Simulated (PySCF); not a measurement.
NMR parameters of SiHMe2(N(SiMe3)2)

SiHMe2(N(SiMe3)2), C8H25NSi3, point group C1.

Geometry:
```json
{"atom": "Si1", "x (Å)": "0.508", "y (Å)": "1.702", "z (Å)": "0.744"}
{"atom": "H2", "x (Å)": "0.181", "y (Å)": "1.710", "z (Å)": "2.207"}
{"atom": "C3", "x (Å)": "2.358", "y (Å)": "1.991", "z (Å)": "0.587"}
{"atom": "H4", "x (Å)": "2.645", "y (Å)": "2.943", "z (Å)": "1.060"}
{"atom": "H5", "x (Å)": "2.686", "y (Å)": "2.023", "z (Å)": "-0.463"}
{"atom": "H6", "x (Å)": "2.909", "y (Å)": "1.180", "z (Å)": "1.089"}
{"atom": "C7", "x (Å)": "-0.460", "y (Å)": "3.128", "z (Å)": "-0.006"}
{"atom": "H8", "x (Å)": "-0.118", "y (Å)": "3.401", "z (Å)": "-1.014"}
{"atom": "H9", "x (Å)": "-0.346", "y (Å)": "4.015", "z (Å)": "0.638"}
{"atom": "H10", "x (Å)": "-1.533", "y (Å)": "2.885", "z (Å)": "-0.057"}
{"atom": "N11", "x (Å)": "0.034", "y (Å)": "0.114", "z (Å)": "0.150"}
{"atom": "Si12", "x (Å)": "-0.467", "y (Å)": "-1.034", "z (Å)": "1.404"}
{"atom": "C13", "x (Å)": "-0.672", "y (Å)": "-2.789", "z (Å)": "0.750"}
{"atom": "C14", "x (Å)": "0.835", "y (Å)": "-1.145", "z (Å)": "2.759"}
{"atom": "C15", "x (Å)": "-2.118", "y (Å)": "-0.486", "z (Å)": "2.121"}
{"atom": "Si16", "x (Å)": "-0.011", "y (Å)": "-0.283", "z (Å)": "-1.568"}
{"atom": "C17", "x (Å)": "0.534", "y (Å)": "1.177", "z (Å)": "-2.629"}
{"atom": "C18", "x (Å)": "-1.768", "y (Å)": "-0.698", "z (Å)": "-2.103"}
{"atom": "C19", "x (Å)": "1.157", "y (Å)": "-1.700", "z (Å)": "-1.981"}
{"atom": "H20", "x (Å)": "0.297", "y (Å)": "-3.248", "z (Å)": "0.503"}
{"atom": "H21", "x (Å)": "-1.330", "y (Å)": "-2.876", "z (Å)": "-0.126"}
{"atom": "H22", "x (Å)": "-1.122", "y (Å)": "-3.387", "z (Å)": "1.559"}
{"atom": "H23", "x (Å)": "1.814", "y (Å)": "-1.412", "z (Å)": "2.330"}
{"atom": "H24", "x (Å)": "0.558", "y (Å)": "-1.932", "z (Å)": "3.479"}
{"atom": "H25", "x (Å)": "0.951", "y (Å)": "-0.204", "z (Å)": "3.317"}
{"atom": "H26", "x (Å)": "-2.885", "y (Å)": "-0.468", "z (Å)": "1.330"}
{"atom": "H27", "x (Å)": "-2.460", "y (Å)": "-1.172", "z (Å)": "2.913"}
{"atom": "H28", "x (Å)": "-2.053", "y (Å)": "0.525", "z (Å)": "2.552"}
{"atom": "H29", "x (Å)": "-0.208", "y (Å)": "1.988", "z (Å)": "-2.641"}
{"atom": "H30", "x (Å)": "0.641", "y (Å)": "0.814", "z (Å)": "-3.664"}
{"atom": "H31", "x (Å)": "1.506", "y (Å)": "1.598", "z (Å)": "-2.330"}
{"atom": "H32", "x (Å)": "-2.429", "y (Å)": "0.160", "z (Å)": "-1.900"}
{"atom": "H33", "x (Å)": "-1.807", "y (Å)": "-0.906", "z (Å)": "-3.184"}
{"atom": "H34", "x (Å)": "-2.186", "y (Å)": "-1.571", "z (Å)": "-1.579"}
{"atom": "H35", "x (Å)": "1.206", "y (Å)": "-1.837", "z (Å)": "-3.074"}
{"atom": "H36", "x (Å)": "0.843", "y (Å)": "-2.656", "z (Å)": "-1.539"}
{"atom": "H37", "x (Å)": "2.174", "y (Å)": "-1.476", "z (Å)": "-1.622"}
```

GIAO calculations in PySCF on the PBE0-D3(BJ)/def2-SVP structure: isolated species, non-relativistic, equivalent atoms averaged; basis pcSseg-1.

**Question.** Give the isotropic shieldings (ppm) with B3LYP, PBE0.

**Answer.** 
| atoms | environment | B3LYP | PBE0 |
| --- | --- | --- | --- |
| Si12/Si16 | silicon bonded to 3 C, N | 333.0 | 345.7 |
| Si1 | silicon bonded to 2 C, N, H | 349.8 | 362.3 |
| N11 | nitrogen bonded to 3 Si | 211.8 | 217.6 |
| C13/C14/C15/C17/C18/C19 | carbon bonded to Si, 3 H | 175.2 | 180.3 |
| C3/C7 | carbon bonded to Si, 3 H | 176.1 | 181.4 |
| H2 | hydrogen on a silicon bonded to 2 C, N | 26.77 | 26.55 |
| H4/H5/H6/H8/H9/H10 | hydrogen on a carbon bonded to Si | 31.18 | 31.06 |
| H20/H21/H22/H23/H24/H25/H26/H27/H28/H29/H30/H31/H32/H33/H34/H35/H36/H37 | hydrogen on a carbon bonded to Si | 31.22 | 31.10 |
| HOMO–LUMO gap (eV) | – | 7.14 | 7.65 |

**Question.** And the chemical shifts, against references computed in the same way?

**Answer.** 
| atoms | nucleus, reference | B3LYP | PBE0 |
| --- | --- | --- | --- |
| Si12/Si16 | ²⁹Si, TMS | 4.9 | 6.3 |
| Si1 | ²⁹Si, TMS | -11.9 | -10.3 |
| N11 | ¹⁵N, NH3 | 51.7 | 48.0 |
| C13/C14/C15/C17/C18/C19 | ¹³C, TMS | 4.0 | 4.1 |
| C3/C7 | ¹³C, TMS | 3.1 | 3.1 |
| H2 | ¹H, TMS | 4.62 | 4.72 |
| H4/H5/H6/H8/H9/H10 | ¹H, TMS | 0.20 | 0.21 |
| H20/H21/H22/H23/H24/H25/H26/H27/H28/H29/H30/H31/H32/H33/H34/H35/H36/H37 | ¹H, TMS | 0.17 | 0.17 |

**Question.** Which part of the shielding of Si12/Si16 depends on the functional?

**Answer.** Diamagnetic: B3LYP 886, PBE0 885 ppm; paramagnetic: B3LYP -553, PBE0 -540 ppm. The diamagnetic part, set mainly by inner electrons, hardly moves; the paramagnetic part goes with low-lying magnetically allowed excitations and carries the spread.

Experimental scales use liquid or dissolved standards, which lie at an offset from isolated NH3 (liquid NH3: subtract about 20 ppm).

Wall times with 37 atoms in the input: B3LYP/pcSseg-1 NMR shielding, 65 s; PBE0/pcSseg-1 NMR shielding, 85 s. They ran on 2 threads of Intel Xeon 6975P-C. Each time covers all that its run computed. The hosts were shared with other jobs, which can slow a run.
